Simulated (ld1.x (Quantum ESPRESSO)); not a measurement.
**curium: variants of one ultrasoft potential**

Base potential:

ld1.x (Quantum ESPRESSO) 7.5 input, shortened:

```
&input
   title='Cm', zed=96., rel=1, dft='PBE', iswitch=3,
   config='[Rn] 5f7 6d1 7s1 7p0'
 /
 &inputp
   pseudotype=3, tm=.true., lloc=-1, rcloc=3.55,
   nlcc=.true., rcore=1.30,
   which_augfun='PSQ', rmatch_augfun=1.20
 /
8
6S  1  0   2.00   0.00  1.70  2.15  0.0
7S  2  0   1.00   0.00  1.70  2.15  0.0
6P  2  1   6.00   0.00  2.15  2.65  0.0
7P  3  1   0.00   0.00  2.15  2.65  0.0
6D  3  2   1.00   0.00  3.90  4.50  0.0
6D  3  2   0.00   1.30  3.90  4.50  0.0
5F  4  3   7.00   0.00  1.05  1.25  0.0
5F  4  3   0.00   3.20  1.05  1.25  0.0
 &test
   configts(1)='5f7 6s2 6p6 6d1 7s1 7p0'
 /
```

Cutoffs, loose and tight: the cutoffs (Ry, on a coarse ladder) from which the occupation-weighted sum of valence levels, in a spherical-Bessel basis at the reference potential, stays within 10 and 1 mRy of its value at 400 Ry. They do not see the model core or the augmentation charge, which bear on the density cutoff. Test errors are all-electron minus pseudo excitation energies from the reference, over the configurations 5f7 6s2 6p6 6d1 7s2 7p0; 5f7 6s2 6p6 6d1 7s0 7p0; 5f7 6s2 6p6 6d0 7s0 7p0; 5f6 6s2 6p6 6d0 7s0 7p0; 5f6 6s2 6p6 6d1 7s2 7p0; 5f8 6s2 6p6 6d0 7s2 7p0; 5f7 6s2 6p6 6d0 7s2 7p1. A dash means not determined; rows that change the core or the reference have their own tests. The largest error is taken over the tests solved by every variant that gives reliable tests at all: 5f7 6s2 6p6 6d0 7s0 7p0; 5f7 6s2 6p6 6d1 7s0 7p0; 5f7 6s2 6p6 6d1 7s2 7p0.

```csv
change,outcome,"cutoff, loose","cutoff, tight",bound ghosts,largest test error (meV)
base,generated,120 Ry,200 Ry,none,-26
"augmentation PSQ, inside the norm-conserving radii",failed: chargeps: negative rho,–,–,–,–
"core [Rn], valence charge 10; reference 5f6.5 6d1.5 7s2 7p0; waves now 7s (bound): rcut 2.70, rcutus 3.55 bohr; 7s channel at 0.75 Ry: rcut 2.70, rcutus 3.55 bohr; 7p (bound): rcut 3.60, rcutus 4.45 bohr; 7p channel at 2.55 Ry: rcut 3.60, rcutus 4.45 bohr; 6d (bound): rcut 2.30, rcutus 2.65 bohr; 6d channel at 1.3 Ry: rcut 2.30, rcutus 2.65 bohr; 5f (bound): rcut 0.95, rcutus 1.20 bohr; 5f channel at 3.2 Ry: rcut 0.95, rcutus 1.20 bohr; local potential all-electron potential smoothed inside 4.45 bohr (lloc = -1); core correction Bessel-smoothed model core, default radius (core density twice the valence density); augmentation PSQ, radius 0.85 bohr",failed: chargeps: negative rho,–,–,–,–
core correction none,generated,120 Ry,200 Ry,none,-18
"wave 6d channel at 1.3 Ry: rcut 3.90, rcutus 4.50 bohr becomes 6d channel at 0.87 Ry: rcut 3.90, rcutus 4.50 bohr",generated,120 Ry,200 Ry,none,-26
"waves 5f (bound): rcut 1.05, rcutus 1.58 bohr; 5f channel at 3.2 Ry: rcut 1.05, rcutus 1.58 bohr",failed: chargeps: negative rho,–,–,–,–
functional PBEsol,generated,120 Ry,200 Ry,none,-28
local potential all-electron potential smoothed inside 4.05 bohr (lloc = -2),generated,120 Ry,200 Ry,none,test run stopped at test 1 of 7 (negative rho)
local potential all-electron potential smoothed inside 4.50 bohr (lloc = -1),generated,120 Ry,200 Ry,none,test run stopped at test 1 of 7 (negative rho)
"waves 6p (bound): rcut 1.96, rcutus 2.08 bohr; 7p (bound): rcut 1.96, rcutus 2.08 bohr",generated,120 Ry,200 Ry,none,-28
"waves 6s (bound): rcut 1.62, rcutus 1.72 bohr; 7s (bound): rcut 1.62, rcutus 1.72 bohr",generated,120 Ry,200 Ry,none,-25
"waves 6d (bound): rcut 2.92, rcutus 3.10 bohr; 6d channel at 1.3 Ry: rcut 2.92, rcutus 3.10 bohr",generated,120 Ry,200 Ry,none,-17
```

Time and hardware: 12 timed runs behind this (3 unconverged or failed) lasted 0.17 to 4.4 s of wall time each (median 2.4 s), on one thread (processor not recorded).
